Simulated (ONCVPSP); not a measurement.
Pseudopotential generation for thallium: ONCV, PBEsol, fully relativistic.

Input for ONCVPSP 4.0.1:

```
# ATOM AND REFERENCE CONFIGURATION
# atsym  z   nc   nv     iexc    psfile
  Tl 81.00   10    5  -116133      upf
#
#   n    l    f
    1    0    2.00
    2    0    2.00
    2    1    6.00
    3    0    2.00
    3    1    6.00
    3    2   10.00
    4    0    2.00
    4    1    6.00
    4    2   10.00
    4    3   14.00
    5    0    2.00
    5    1    6.00
    5    2   10.00
    6    0    2.00
    6    1    1.00
#
# PSEUDOPOTENTIAL AND OPTIMIZATION
# lmax
    2
#
#   l,   rc,      ep,       ncon, nbas, qcut
    0    1.50    0.00    5    8   10.30
    1    1.75    0.00    4    8    6.20
    2    1.70    0.00    4    9    9.80
#
# LOCAL POTENTIAL
# lloc, lpopt,  rc(5),   dvloc0
    4    3    1.40    0.00
#
# VANDERBILT-KLEINMAN-BYLANDER PROJECTORs
# l, nproj, debl
    0    2    0.90
    1    2    2.10
    2    2    1.40
#
# MODEL CORE CHARGE
# icmod, fcfact, rcfact
    1    0.60    0.00
#
# LOG DERIVATIVE ANALYSIS
# epsh1, epsh2, depsh
   -6.00    5.00    0.04
#
# OUTPUT GRID
# rlmax, drl
    6.00    0.01
#
# TEST CONFIGURATIONS
# ncnf
    4
# nvcnf
#   n    l    f
    5
    5    0    2.00
    5    1    6.00
    5    2   10.00
    6    0    2.00
    6    1    0.00
#
    5
    5    0    2.00
    5    1    6.00
    5    2   10.00
    6    0    1.00
    6    1    0.00
#
    5
    5    0    2.00
    5    1    6.00
    5    2   10.00
    6    0    0.00
    6    1    0.00
#
    5
    5    0    2.00
    5    1    6.00
    5    2   10.00
    6    0    0.00
    6    1    3.00
#
```

Command:

```bash
oncvpspr.x < Tl.dat > Tl.out
```

Resulting log (shortened: citation, most of the input echo, consistency checks and plot data are left out):

```
ONCVPSP  (Optimized Norm-Conservinng Vanderbilt PSeudopotential)
relativistic version 4.0.1

#   n    l    f        energy (Ha)
    1    0    2.00    -3.1406299D+03
    2    0    2.00    -5.5871153D+02
    2    1    6.00    -4.6038452D+02    -5.3626774D+02
    3    0    2.00    -1.3333422D+02
    3    1    6.00    -1.0635886D+02    -1.2322759D+02
    3    2   10.00    -8.6101727D+01    -8.9704431D+01
    4    0    2.00    -2.9742723D+01
    4    1    6.00    -2.1288071D+01    -2.5392823D+01
    4    2   10.00    -1.3430423D+01    -1.4196078D+01
    4    3   14.00    -4.1031035D+00    -4.2721381D+00
    5    0    2.00    -4.8012134D+00
    5    1    6.00    -2.5943858D+00    -3.3404198D+00
    5    2   10.00    -5.3551911D-01    -6.1641339D-01
    6    0    2.00    -3.5173441D-01
    6    1    1.00    -7.6874827D-02    -1.1609986D-01

Reference configufation results
  iterations    24
  all-electron total energy (Ha)   -2.02833526D+04

Begin loop to  construct optimized pseudo wave functions
and semi-local pseudopoentials for all angular momenta

Calculating optimized projector #   1

 for l=   0

    Fraction of norm inside rc  0.971784
    Optimizing pswf for qcut=  10.30 a_B^-1,  ecut=  53.09 Ha
    Residual kinetic energy error=  1.16D-06 Ha

    Energy error per electron        Cutoff
         Ha          eV             Ha
         0.01000     0.27211       31.62
         0.00100     0.02721       38.74
         0.00010     0.00272       44.44
         0.00001     0.00027       48.79

Calculating optimized projector #   2

 for l=   0

    Fraction of norm inside rc  0.097298
    Optimizing pswf for qcut=  10.30 a_B^-1,  ecut=  53.09 Ha
    Residual kinetic energy error=  7.04D-07 Ha

    Energy error per electron        Cutoff
         Ha          eV             Ha
         0.01000     0.27211       26.98
         0.00100     0.02721       35.80
         0.00010     0.00272       42.52
         0.00001     0.00027       47.78

Calculating optimized projector #   1

 for l=   1

    Fraction of norm inside rc  0.962374
    Optimizing pswf for qcut=   6.19 a_B^-1,  ecut=  19.16 Ha
    Residual kinetic energy error=  4.94D-05 Ha

    Energy error per electron        Cutoff
         Ha          eV             Ha
         0.01000     0.27211       12.91
         0.00100     0.02721       15.88
         0.00010     0.00272       18.67
         0.00001     0.00027       33.09

Calculating optimized projector #   2

 for l=   1

    Fraction of norm inside rc  0.037090
    Optimizing pswf for qcut=   6.19 a_B^-1,  ecut=  19.16 Ha
    Residual kinetic energy error=  7.70D-06 Ha

    Energy error per electron        Cutoff
         Ha          eV             Ha
         0.01000     0.27211        9.06
         0.00100     0.02721       12.77
         0.00010     0.00272       15.69
         0.00001     0.00027       19.35

Calculating optimized projector #   1

 for l=   1

    Fraction of norm inside rc  0.982678
    Optimizing pswf for qcut=   6.19 a_B^-1,  ecut=  19.16 Ha
    Residual kinetic energy error=  3.32D-04 Ha

    Energy error per electron        Cutoff
         Ha          eV             Ha
         0.01000     0.27211       14.61
         0.00100     0.02721       17.64
         0.00010     0.00272       34.35
         0.00001     0.00027       66.63

Calculating optimized projector #   2

 for l=   1

    Fraction of norm inside rc  0.071291
    Optimizing pswf for qcut=   6.19 a_B^-1,  ecut=  19.16 Ha
    Residual kinetic energy error=  6.50D-05 Ha

    Energy error per electron        Cutoff
         Ha          eV             Ha
         0.01000     0.27211       11.60
         0.00100     0.02721       15.54
         0.00010     0.00272       18.78
         0.00001     0.00027       28.02

   Wellstate for l =  2  n =  6 kap= -3
     eigenvalue =   0.8645
     asymptotic potential =   1.3645
     half-point radius =  3.3136

Calculating optimized projector #   1

 for l=   2

    Fraction of norm inside rc  0.742878
    Optimizing pswf for qcut=   9.80 a_B^-1,  ecut=  48.04 Ha
    Residual kinetic energy error=  3.31D-09 Ha

    Energy error per electron        Cutoff
         Ha          eV             Ha
         0.01000     0.27211       18.88
         0.00100     0.02721       24.70
         0.00010     0.00272       29.55
         0.00001     0.00027       34.04

Calculating optimized projector #   2

 for l=   2

    Fraction of norm inside rc  0.127416
    Optimizing pswf for qcut=   9.80 a_B^-1,  ecut=  48.04 Ha
    Residual kinetic energy error=  5.01D-09 Ha

    Energy error per electron        Cutoff
         Ha          eV             Ha
         0.01000     0.27211       17.11
         0.00100     0.02721       22.70
         0.00010     0.00272       27.75
         0.00001     0.00027       32.00

   Wellstate for l =  2  n =  6 kap=  2
     eigenvalue =   0.7836

Calculating optimized projector #   1

 for l=   2

    Fraction of norm inside rc  0.776477
    Optimizing pswf for qcut=   9.80 a_B^-1,  ecut=  48.04 Ha
    Residual kinetic energy error=  5.09D-09 Ha

    Energy error per electron        Cutoff
         Ha          eV             Ha
         0.01000     0.27211       20.20
         0.00100     0.02721       26.17
         0.00010     0.00272       31.42
         0.00001     0.00027       36.04

Calculating optimized projector #   2

 for l=   2

    Fraction of norm inside rc  0.120931
    Optimizing pswf for qcut=   9.80 a_B^-1,  ecut=  48.04 Ha
    Residual kinetic energy error=  4.00D-09 Ha

    Energy error per electron        Cutoff
         Ha          eV             Ha
         0.01000     0.27211       18.03
         0.00100     0.02721       24.08
         0.00010     0.00272       29.32
         0.00001     0.00027       33.87

Construct Vanderbilt / Kleinmman-Bylander projectors

B matrix Hermiticity error, ll=  0  kap= -1
   1   2    9.7330D-04

  Orthonormal projector coefficients  2.0825E+01 -9.9715E-01

B matrix Hermiticity error, ll=  1  kap= -2
   1   2    2.6743D-04

  Orthonormal projector coefficients  2.0316E+00 -2.5306E-01

B matrix Hermiticity error, ll=  1  kap=  1
   1   2    4.4761D-04

  Orthonormal projector coefficients  2.0050E+00 -7.0732E-01

B matrix Hermiticity error, ll=  2  kap= -3
   1   2    2.2476D-04

  Orthonormal projector coefficients  6.6785E-01 -1.8707E-01

B matrix Hermiticity error, ll=  2  kap=  2
   1   2    2.4020D-04

  Orthonormal projector coefficients  4.8854E-01 -4.0370E-01

 Orthonormal scalar projector coefficients, l =  1
  1.8604E+00 -1.9570E-01 -1.0123E-01  5.4837E-02

 Orthonormal spin-orbit projector coefficients, l =  1
  9.4389E-01 -7.9673E-01  2.2188E-01 -4.8447E-02

 Orthonormal scalar projector coefficients, l =  2
  5.8566E-01 -2.5889E-01 -4.5468E-03  1.7554E-04

 Orthonormal spin-orbit projector coefficients, l =  2
  1.6070E-01 -1.2804E-02  1.2561E-02 -2.0811E-03

Model core correction analysis
  based on d2Exc/dn_idn_j

d2excae - all-electron derivatives

   -2.430405D-02   -2.055724D-02   -1.134782D-02   -1.577370D-03
   -6.660459D-04
   -2.056344D-02   -1.930466D-02   -1.274530D-02   -1.652630D-03
   -5.608248D-04
   -1.139996D-02   -1.284550D-02   -1.162699D-02   -2.157072D-03
   -4.130982D-04
   -1.674663D-03   -1.893143D-03   -2.608898D-03   -1.280030D-03
   -2.054642D-04
   -6.978394D-04   -6.440556D-04   -5.999639D-04   -2.787276D-04
   -5.663314D-05

d2excps - pseudofunction derivatives with no core correction

   -4.356945D-02   -3.598084D-02   -1.900422D-02   -3.066117D-03
   -1.258527D-03
   -3.599190D-02   -3.181072D-02   -1.930963D-02   -3.038830D-03
   -1.036000D-03
   -1.909425D-02   -1.948201D-02   -1.696839D-02   -3.136183D-03
   -5.883193D-04
   -3.233492D-03   -3.452382D-03   -3.913152D-03   -1.841763D-03
   -2.987397D-04
   -1.313231D-03   -1.179115D-03   -9.096488D-04   -4.247326D-04
   -9.039183D-05

rms 2nd derivative error    7.072037E-03

Polynomial model core charge

d2excps - pseudofunction derivatives with core correction

   -2.876267D-02   -2.470401D-02   -1.526130D-02   -1.698590D-03
   -7.017103D-04
   -2.471465D-02   -2.296986D-02   -1.654429D-02   -1.980027D-03
   -5.883322D-04
   -1.535056D-02   -1.671576D-02   -1.595973D-02   -2.810042D-03
   -4.594256D-04
   -1.865087D-03   -2.391619D-03   -3.583428D-03   -1.707052D-03
   -2.444355D-04
   -7.561185D-04   -7.307632D-04   -7.792735D-04   -3.698477D-04
   -6.684311D-05

rms 2nd derivative error    2.440244E-03

Pseudoatom total energy -174.969587

Diagnostic tests using Vanderbilt-Kleinman-Bylander pseudopotentials
  relativistic with J = L +/- 1/2 projectors

   l  kap   rcore       rmatch      e in        delta e    norm test   slope test

   0  -1   1.5000268   1.5455709  -4.8012134   0.0000018   1.0003727   1.0003460
   0  -1   1.5000268   1.5455709  -0.3517344   0.0000064   1.0000495   1.0000423

   1  -2   1.7524536   1.8056618  -2.5943858  -0.0000044   1.0003431   1.0003370
   1   1   1.7524536   1.8056618  -3.3404198   0.0000073   1.0002915   1.0002716
   1  -2   1.7524536   1.8056618  -0.0768748   0.0000011   1.0000192   1.0000220
   1   1   1.7524536   1.8056618  -0.1160999   0.0000078   1.0000515   1.0000442

   2  -3   1.7008132   1.7524536  -0.5355191  -0.0000025   1.0001368   1.0001707
   2   2   1.7008132   1.7524536  -0.6164134   0.0000089   1.0001514   1.0001560
   2  -3   1.7008132   1.7524536   0.8644809   0.0000132   1.0003369   1.0003369
   2   2   1.7008132   1.7524536   0.8390478   0.0000227   1.0003468   1.0003468

Diagnostic tests using Vanderbilt-Kleinman-Bylander pseudopotentials
  relativistic with scalar and spin-orbit non-local projectors

   l  kap   rcore       rmatch      e in        delta e    norm test   slope test

   0  -1   1.5000268   1.5455709  -4.8012134   0.0000018   1.0003727   1.0003460
   0  -1   1.5000268   1.5455709  -0.3517344   0.0000064   1.0000495   1.0000423

   1  -2   1.7524536   1.8056618  -2.5943858  -0.0000044   1.0003431   1.0003370
   1   1   1.7524536   1.8056618  -3.3404198   0.0000073   1.0002915   1.0002716
   1  -2   1.7524536   1.8056618  -0.0768748   0.0000011   1.0000192   1.0000220
   1   1   1.7524536   1.8056618  -0.1160999   0.0000078   1.0000515   1.0000442

   2  -3   1.7008132   1.7524536  -0.5355191  -0.0000245   1.0001355   1.0001416
   2   2   1.7008132   1.7524536  -0.6164134  -0.0000129   1.0001499   1.0001314
   2  -3   1.7008132   1.7524536   0.8644809   0.0000049   1.0003296   1.0003296
   2   2   1.7008132   1.7524536   0.8390478   0.0000172   1.0003404   1.0003404

Ghost test for J = L + 1/2

 Testing for bound ghosts
   n   l    E NL Schr. Eq   E Basis Diag.   E Cutoff

   1   0       -4.801212       -4.801210    117.90
   2   0       -0.351728       -0.314582    117.90

   2   1       -2.594390       -2.594390     99.60
   3   1       -0.076874        0.001565     99.60

   3   2       -0.535522       -0.534992    153.43

 Testing for highly-localized positive-energy ghosts
       l    <radius>/rc     E Basis Diag.   E Cutoff

       0        0.893437       29.220158    117.90  WARNING - GHOST(+)

Ghost test for J = L - 1/2

 Testing for bound ghosts
   n   l    E NL Schr. Eq   E Basis Diag.   E Cutoff

   1   0       -4.801212       -4.801210    117.90
   2   0       -0.351728       -0.314582    117.90

   2   1       -3.340413       -3.340412     99.60
   3   1       -0.116092       -0.066630     99.60

   3   2       -0.616404       -0.616085    153.43

 Testing for highly-localized positive-energy ghosts
       l    <radius>/rc     E Basis Diag.   E Cutoff

       0        0.893437       29.220158    117.90  WARNING - GHOST(+)

Test configuration 0

   n   l kap    f        eae           eps        diff
   1   0  -1  2.0000-3140.62992916
   2   0  -1  2.0000 -558.71153198
   2   1  -2  4.0000 -460.38451711
   2   1   1  2.0000 -536.26773712
   3   0  -1  2.0000 -133.33422121
   3   1  -2  4.0000 -106.35885720
   3   1   1  2.0000 -123.22759431
   3   2  -3  6.0000  -86.10172695
   3   2   2  4.0000  -89.70443133
   4   0  -1  2.0000  -29.74272291
   4   1  -2  4.0000  -21.28807073
   4   1   1  2.0000  -25.39282258
   4   2  -3  6.0000  -13.43042289
   4   2   2  4.0000  -14.19607786
   4   3  -4  8.0000   -4.10310349
   4   3   3  6.0000   -4.27213806
   5   0  -1  2.0000   -4.80121339   -4.80121163    1.76E-06
   5   1  -2  4.0000   -2.59438578   -2.59439013   -4.35E-06
   5   1   1  2.0000   -3.34041984   -3.34041255    7.29E-06
   5   2  -3  6.0000   -0.53551911   -0.53552162   -2.51E-06
   5   2   2  4.0000   -0.61641339   -0.61640450    8.89E-06
   6   0  -1  2.0000   -0.35173441   -0.35172796    6.44E-06
   6   1  -2  0.6667   -0.07687483   -0.07687374    1.09E-06
   6   1   1  0.3333   -0.11609986   -0.11609211    7.75E-06

    Total energies and differences
      AE_ref= -2.02833526E+04  AE_tst= -2.02833526E+04  dif=  0.00E+00
      PS_ref= -1.74969587E+02  PS_tst= -1.74969587E+02  dif= -4.55E-13
      PSP excitation error=  4.55E-13

Test configuration 1

   n   l kap    f        eae           eps        diff
   1   0  -1  2.0000-3140.90135231
   2   0  -1  2.0000 -558.98186211
   2   1  -2  4.0000 -460.65490179
   2   1   1  2.0000 -536.53824774
   3   0  -1  2.0000 -133.60443122
   3   1  -2  4.0000 -106.62907517
   3   1   1  2.0000 -123.49782155
   3   2  -3  6.0000  -86.37188109
   3   2   2  4.0000  -89.97458571
   4   0  -1  2.0000  -30.01293363
   4   1  -2  4.0000  -21.55828106
   4   1   1  2.0000  -25.66303515
   4   2  -3  6.0000  -13.70060962
   4   2   2  4.0000  -14.46626688
   4   3  -4  8.0000   -4.37328412
   4   3   3  6.0000   -4.54231848
   5   0  -1  2.0000   -5.07155595   -5.07183111   -2.75E-04
   5   1  -2  4.0000   -2.86523509   -2.86540692   -1.72E-04
   5   1   1  2.0000   -3.61097202   -3.61123860   -2.67E-04
   5   2  -3  6.0000   -0.80521381   -0.80519295    2.09E-05
   5   2   2  4.0000   -0.88653958   -0.88651875    2.08E-05
   6   0  -1  2.0000   -0.60190879   -0.60191419   -5.40E-06
   6   1  -2  0.0000   -0.28607095   -0.28607095    0.00E+00
   6   1   1  0.0000   -0.34095470   -0.34095470    0.00E+00

    Total energies and differences
      AE_ref= -2.02833526E+04  AE_tst= -2.02831595E+04  dif=  1.93E-01
      PS_ref= -1.74969587E+02  PS_tst= -1.74776454E+02  dif=  1.93E-01
      PSP excitation error=  1.33E-06

Test configuration 2

   n   l kap    f        eae           eps        diff
   1   0  -1  2.0000-3141.29542989
   2   0  -1  2.0000 -559.37184101
   2   1  -2  4.0000 -461.04488478
   2   1   1  2.0000 -536.92858162
   3   0  -1  2.0000 -133.99451239
   3   1  -2  4.0000 -107.01915909
   3   1   1  2.0000 -123.88790945
   3   2  -3  6.0000  -86.76173030
   3   2   2  4.0000  -90.36441855
   4   0  -1  2.0000  -30.40312434
   4   1  -2  4.0000  -21.94840017
   4   1   1  2.0000  -26.05320703
   4   2  -3  6.0000  -14.09059386
   4   2   2  4.0000  -14.85627539
   4   3  -4  8.0000   -4.76320748
   4   3   3  6.0000   -4.93225065
   5   0  -1  2.0000   -5.46127594   -5.46201865   -7.43E-04
   5   1  -2  4.0000   -3.25507098   -3.25546474   -3.94E-04
   5   1   1  2.0000   -4.00082848   -4.00161364   -7.85E-04
   5   2  -3  6.0000   -1.18661183   -1.18652012    9.17E-05
   5   2   2  4.0000   -1.26963163   -1.26955981    7.18E-05
   6   0  -1  1.0000   -0.93412897   -0.93421374   -8.48E-05
   6   1  -2  0.0000   -0.56760367   -0.56760367    0.00E+00
   6   1   1  0.0000   -0.64113206   -0.64113206    0.00E+00

    Total energies and differences
      AE_ref= -2.02833526E+04  AE_tst= -2.02823933E+04  dif=  9.59E-01
      PS_ref= -1.74969587E+02  PS_tst= -1.74010228E+02  dif=  9.59E-01
      PSP excitation error= -3.82E-05

Test configuration 3

psatom_r: WARNING lschvkbb convergence error n,l,kap,iter=   3   1  -2

ea(ii),et,emin,emax -8.423229E-02 -9.265552E-02 -9.265552E-02 -9.265552E-02
run_config_r: WARNING for fully non-local PS atom,
 WARNING no output for configuration 4

Test configuration 4

   n   l kap    f        eae           eps        diff
   1   0  -1  2.0000-3140.76614199
   2   0  -1  2.0000 -558.84415516
   2   1  -2  4.0000 -460.51698458
   2   1   1  2.0000 -536.40040507
   3   0  -1  2.0000 -133.46772703
   3   1  -2  4.0000 -106.49235709
   3   1   1  2.0000 -123.36103770
   3   2  -3  6.0000  -86.23496328
   3   2   2  4.0000  -89.83762588
   4   0  -1  2.0000  -29.87672700
   4   1  -2  4.0000  -21.42200988
   4   1   1  2.0000  -25.52679238
   4   2  -3  6.0000  -13.56423587
   4   2   2  4.0000  -14.32990625
   4   3  -4  8.0000   -4.23692795
   4   3   3  6.0000   -4.40596425
   5   0  -1  2.0000   -4.93547110   -4.93535848    1.13E-04
   5   1  -2  4.0000   -2.72848002   -2.72823452    2.46E-04
   5   1   1  2.0000   -3.47472530   -3.47469651    2.88E-05
   5   2  -3  6.0000   -0.66031951   -0.66022040    9.91E-05
   5   2   2  4.0000   -0.74291778   -0.74280376    1.14E-04
   6   0  -1  0.0000   -0.43610305   -0.43610305    0.00E+00
   6   1  -2  2.0000   -0.12991063   -0.12990913    1.50E-06
   6   1   1  1.0000   -0.17976962   -0.17978072   -1.11E-05

    Total energies and differences
      AE_ref= -2.02833526E+04  AE_tst= -2.02828001E+04  dif=  5.52E-01
      PS_ref= -1.74969587E+02  PS_tst= -1.74417061E+02  dif=  5.53E-01
      PSP excitation error= -3.25E-05
```

The run took about 13 s on one core of a shared server CPU.
